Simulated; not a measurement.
Kinetic energies: the exact non-interacting value of the Kohn-Sham orbitals and orbital-free approximations, in hartree. Species: Lr2+ [Rn] 5f14 7s1; C5+ 1s1; Re [Xe] 4f14 5d5 6s2; Se+ [Ar] 3d10 4s2 4p3. Method: non-relativistic Kohn-Sham, r2SCAN, spin-polarised, spherical densities, point nucleus; meta-GGA in the generalised Kohn-Sham scheme; computed with a radial shooting solver on a logarithmic mesh with Libxc functionals. Every spin shell is full or empty, so the densities are truly spherical. Functionals are evaluated on that one density, not self-consistently.

functional,Lr2+,C5+,Re,Se+
exact,33556.8,18.0002,15784.7,2399.76
Thomas-Fermi,32135,16.511,15036,2255.8
von Weizsacker,10911,18.000,5717.5,1135.4
TF + vW,43046,34.511,20754,3391.2
TF + vW/9,33347,18.511,15672,2382.0
TF + vW/5,34317,20.111,16180,2482.9
LC94,33573,18.419,15784,2400.2
APBEK,33578,18.390,15788,2402.2
revAPBEK,33618,18.551,15811,2407.5
Perdew 92,33349,18.515,15673,2382.2
Thakkar,33278,18.454,15661,2388.3
Pearson,33305,17.595,15646,2373.1
PG1,37339,27.974,17791,2823.4
DePristo-Kress,33494,18.545,15750,2397.7

Run times: 4 timed runs behind this needed 0.06 to 0.37 s of wall time each, on one thread (processor not recorded).
